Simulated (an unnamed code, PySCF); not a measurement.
Reaction 2 R1 → P1, each structure at its B3LYP-D3(BJ)/def2-TZVP stationary point, reached from a drawn start (curvature not checked).
P1, H4S2 (SMILES S.S) (charge 0, multiplicity 1):
```xyz
6

S     -0.01358     0.97659     1.57795
H      0.86033     0.04217     1.98601
H     -1.07147     0.24742     1.96860
H     -0.04418    -0.24805    -0.84358
S     -0.02213    -1.02471    -1.94447
H      0.29093     0.00669    -2.74451
```
R1: H2S (SMILES S), charge 0, multiplicity 1.

| level | reaction energy (meV) | minus MP2/CBS(aug-cc-pV(T+d)Z, aug-cc-pV(Q+d)Z) + ΔCCSD(T)/aug-cc-pV(T+d)Z |
|---|---|---|
| PBE-D3(BJ)/def2-TZVPPD | -109.0 | -37.0 |
| PBE-D4/def2-TZVPPD | -107.7 | -35.7 |
| BLYP/def2-TZVPPD | -26.6 | 45.4 |
| BLYP-D3(BJ)/def2-TZVPPD | -92.4 | -20.4 |
| revPBE/def2-TZVPPD | -27.9 | 44.1 |
| r2SCAN-D4/def2-TZVPPD | -78.4 | -6.4 |
| B3LYP-D3(BJ)/def2-TZVPPD | -89.7 | -17.8 |
| PBE0/def2-TZVPPD | -64.9 | 7.0 |
| CAM-B3LYP-D4/def2-TZVPPD | -79.0 | -7.0 |
| wB97X-V/def2-TZVPPD | -70.0 | 2.0 |
| MP2/aug-cc-pV(D+d)Z | -98.1 | -26.1 |
| SCS-MP2/aug-cc-pV(D+d)Z | -78.1 | -6.1 |
| SCS-MP2/aug-cc-pV(T+d)Z | -69.3 | 2.7 |
| MP2/CBS(aug-cc-pV(T+d)Z, aug-cc-pV(Q+d)Z) + ΔCCSD(T)/aug-cc-pV(T+d)Z | -72.0 | 0.0 |

 The comparison column counts from a level with limits of its own.

P less R. No zero-point or thermal terms. One arrangement of each flexible species, with no search for the lowest. No counterpoise correction.

Frozen-core correlation throughout. CBS(a, b) extrapolates the correlation energy as X⁻³ and adds the Hartree–Fock energy of set b.

Codes used: unnamed code; PySCF for the D3/D4 terms. Each number belongs to the level named beside it.
